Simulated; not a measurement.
# Ligand exchange: BH(CH3)(OH) + In(CH3)2(OH) → BH(OH)2 + In(CH3)3

Species: BH(CH3)(OH), singlet; In(CH3)2(OH), singlet; BH(OH)2, singlet; In(CH3)3 (trimethylindium (TMIn)), singlet. The partners trade CH3 for OH: B–CH3 and In–OH bonds give way to B–OH and In–CH3.

Shapes, held fixed at every level: PBE0-D4/def2-TZVP. Flexible molecules stand in one conformer, not always the lowest. Programs: an electronic-structure code. Electronic energies: no zero-point or thermal term.

```tsv
level	kind	ΔE (kJ/mol)	less CCSD(T)/def2-TZVPP	core time (sum over the molecules)
r2SCAN-D4/def2-TZVPP	meta-GGA	-52.6	+6.7	52 s
BHLYP-D4/def2-TZVPP	global hybrid	-59.4	-0.1	40 s
PBE0-D4/def2-TZVPP	global hybrid	-57.5	+1.8	31 s
r2SCAN0-D4/def2-TZVPP	global hybrid	-59.2	+0.1	52 s
B2PLYP/def2-TZVPP	double hybrid	-53.5	+5.8	60 s
MP2/def2-TZVPP	perturbation theory	-59.9	-0.6	–
CCSD/def2-TZVPP	coupled cluster or CI	-60.4	-1.1	–
CCSD(T)/def2-TZVPP	coupled cluster or CI	-59.3	0.0	30 min
```

The highest level, CCSD(T)/def2-TZVPP, gives ΔE = -59.3 kJ/mol; the levels span -60.4 to -52.6. The column of differences is taken from that level and isn't an error. No measured value is set beside it here. For atoms past krypton def2 sets carry core potentials with scalar relativity. Correlated rows may include outer-core shells of In, which these sets cover unevenly. Core time is wall time times threads, on shared x86 and Arm servers, and rough.

Run times: 26 timed runs behind this (inputs of 6 to 13 atoms) needed 1.2 s to 6.6 min of wall time each (median 2.7 s), on 2 to 4 threads (processor not recorded). Among them: PBE0-D4/def2-TZVPP single point (4 runs), 1.2 to 4.5 s each; CCSD(T)/def2-TZVPP single point (4 runs), 6 s to 6.6 min each. The times give a sense of scale, and aren't a controlled comparison. The program was a development build.
